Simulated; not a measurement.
The numbers below are computed, except where a source is named.
Q: The radium ion Ra+, [Rn] 7s1. Level of theory: non-relativistic Kohn-Sham, PBE, spin-polarised, spherical densities, point nucleus (a radial shooting solver on a logarithmic mesh with Libxc functionals). Every spin shell is full or empty, so the densities are truly spherical. Functionals are evaluated on that one density, not self-consistently. Rank these orbital-free kinetic functionals by their error against the exact value of the orbitals, and give that value: Thomas-Fermi, von Weizsacker, TF + vW, TF + vW/9, TF + vW/5, LC94, APBEK, Perdew 92, Thakkar, Pearson, PG1, DePristo-Kress, Ernzerhof.

A: Exact: 23093.1 hartree. From best to worst, with 100 (|E| - |E exact|)/|E exact| (equal figures are ties): LC94 +0.04, APBEK +0.06, DePristo-Kress -0.18, Ernzerhof -0.45, Perdew 92 -0.64, TF + vW/9 -0.65, Thakkar -0.79, Pearson -0.79, TF + vW/5 +2.40, Thomas-Fermi -4.46, PG1 +11.97, TF + vW +29.82, von Weizsacker -65.72.

Time and hardware: the calculation behind this took 0.46 s on one thread (processor not recorded).
